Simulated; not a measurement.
Computed with an electronic-structure code on PBE0-D4/def2-TZVP structures; ΔE is electronic, products minus reactants. CBS: MP2 limit from def2 TZ/QZ plus the TZ coupled-cluster correction, frozen cores. Functionals use def2-TZVPP. B3LYP here is the variant with VWN-RPA as its local correlation; programs differ in this. def2 core potentials past Kr. For Hf outer-core shells are correlated without core-valence functions, which leaves a few kJ/mol of doubt a bond. One conformer a species, not always the lowest. Close contacts that the SMILES don't draw, and that count in the energies: S···B 2.10 Å in `B[Si](C)(F)S`.

`[OH][Hf]([OH])([SH])[Cl]` + `B[Si](C)(F)Cl` → `[OH][Hf]([OH])([Cl])[Cl]` + `B[Si](C)(F)S`  (redistribution)

| level | ΔE (kJ/mol) |
| --- | --- |
| r2SCAN-D4 | -50.4 |
| PBE0-D4 | -51.4 |
| B3LYP-D4 | -34.5 |
| HF/def2-TZVPP | 14.8 |
| SCS-MP2/def2-TZVPP | -29.0 |
| CCSD(T)/def2-TZVPP | -33.5 |
| SCS-MP2/def2-QZVPP | -28.4 |
| MP2/CBS(def2) | -39.7 |

(1) What does CCSD(T)/CBS give? (Best estimate.)

Largest T1 diagnostic among the species: 0.015.

Answers

(1) The calculation gave: -33.3 kJ/mol. The listed levels differ from it by -17.1, -18.1, -1.2, 48.1, 4.3, -0.2, 4.9, -6.4 kJ/mol.

In def2-TZVPP, CCSD(T) changes the Hartree–Fock value by −48.3 kJ/mol (the triples alone add −8.1 kJ/mol) and MP2 changes it by −54.8 kJ/mol. From PBE to PBE0 (25 % exact exchange), in def2-TZVPP and without D4, ΔE moves by +9.5 kJ/mol.

CCSD(T)/CBS has its own doubt, a few kJ/mol and more with outer-core shells, so smaller differences from it don't rank the levels.

Wall times of runs on species here (7 to 11 atoms): PBE0-D4/def2-TZVPP single point (4 runs), 3.2 to 4.1 s each; r2SCAN-D4/def2-TZVPP single point (4 runs), 5 to 7 s each; PBE0-D4/def2-TZVP relaxation (4 runs), 32 s to 1.8 min each; CCSD(T)/def2-TZVPP single point (4 runs), 2.4 to 4.3 min each. They ran on 4 threads of Arm Neoverse V1 (where recorded). Some hosts were shared, so the times are rough. The program was a development build.
